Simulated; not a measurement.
**C2H3F3Si: structure from calculated spectroscopic constants**

These gas-phase data were calculated for one isomer of C2H3F3Si at PBE0-D4/def2-SVP (harmonic, unscaled wavenumbers; equilibrium rotational constants with average atomic masses):

```
rotational constants            : 3.913, 2.168, 2.128 GHz
all wavenumbers above 1500 cm⁻¹ : 3256, 3186, 3155, 1691
```

Candidates:

(1) `C=C(F)[SiH](F)F`, a singlet
(2) `C=C[Si](F)(F)F`, a singlet
(3) `F[C@@H]1C[Si]1(F)F`, a singlet

Assign the data to one candidate and say why. Where the bands don't settle it, estimate the moments of inertia from typical bond lengths.

Candidate (2). No mode falls between 2000 and 2380 cm⁻¹, where the Si–H stretch of (1) would stand. The rotational constants decide the rest: (3) would give 4.661, 2.046, 1.781 GHz.

The same quantities for all candidates:

```
     rotational constants (GHz)  wavenumbers above 1500 cm⁻¹  E above the lowest, PBE0-D4/def2-SVP (kcal/mol)
(1)         4.145, 2.203, 1.618       3297, 3181, 2323, 1722                                             50.0
(2)         3.913, 2.168, 2.128       3256, 3186, 3155, 1691                                              0.0
(3)         4.661, 2.046, 1.781             3213, 3118, 3112                                             69.1
```

Each candidate is one conformer. Programs: an electronic-structure code.

Timing: 6 timed runs behind this (inputs of 9 atoms) took 12 to 81 s of wall time each (median 49 s), on 2 threads of Arm Neoverse V2. Launch command: `dft run input.yaml --threads 2 --pin off --max-ram 5220MiB --events-out events.jsonl --progress --plain --runs-dir runs`. The hosts were shared, and the program was a development build.
